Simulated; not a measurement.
Starting geometry of a relaxation: C2H6F2Si2, drawn as CC(F)(F)[Si][SiH3].

```xyz
12

F     -0.8030    -1.2509     0.8188
C     -0.8083    -0.2612    -0.1470
Si     0.5278     0.9905     0.2533
Si     2.5175    -0.0240     0.2972
C     -2.1771     0.4076    -0.1828
F     -0.5396    -0.8293    -1.3788
H      2.7854    -0.6267    -1.0170
H      3.5641     0.9599     0.6114
H      2.5048    -1.0759     1.3245
H     -2.9555    -0.3477    -0.4210
H     -2.4139     0.8594     0.8044
H     -2.2021     1.1984    -0.9630
```
Charge 0, spin multiplicity 1.

The numbers are results of PBE0/def2-TZVP, restricted, not measurements.

After 9 energy evaluations the energy has fallen by 9.57 kcal/mol and the intended bonds are there. The end point (Cs): saddle of order 2, 89i, 60i cm⁻¹. The lowest imaginary mode moves mainly H9, H7, H8. The symmetry of the start probably held the run here.
Followed downhill from there, the structure relaxes by a further 1.13 kcal/mol and now the bonds are those of the previous point (now against before: C–F 1.36/1.42 against 1.38 Å; sorted bond angles differing by up to 19°; F–C–Si–Si torsions 20/88° against 58°). The end point (C1): minimum.

Final geometry:
Distances (Å): F1–C2 1.419, C2–Si3 1.950, C2–C5 1.496, C2–F6 1.361, Si3–Si4 2.393, Si4–H7 1.495, Si4–H8 1.489, Si4–H9 1.487, C5–H10 1.093, C5–H11 1.090, C5–H12 1.092; angles (°): F1–C2–Si3 89.1, F1–C2–C5 108.6, F1–C2–F6 105.9, Si3–C2–C5 121.1, Si3–C2–F6 119.5, C5–C2–F6 108.9, C2–Si3–Si4 94.3, Si3–Si4–H7 105.8, Si3–Si4–H8 110.5, Si3–Si4–H9 115.1, H7–Si4–H8 107.3, H7–Si4–H9 109.1, H8–Si4–H9 108.8, C2–C5–H10 109.9, C2–C5–H11 110.4, C2–C5–H12 109.3, H10–C5–H11 109.6, H10–C5–H12 109.0, H11–C5–H12 108.6.

Another start of this set ends 107.3 kcal/mol lower at this level (C=[Si](C)[SiH](F)F; C1). Bonds are judged by distance (1.2 times the sum of covalent radii, 1.32 for bridging hydrogen, 1.5 where pieces are held stiffly; atoms across a flat four-ring of two O, N, S or halogen bridges, and doubly bridged s-block atoms, are not joined).
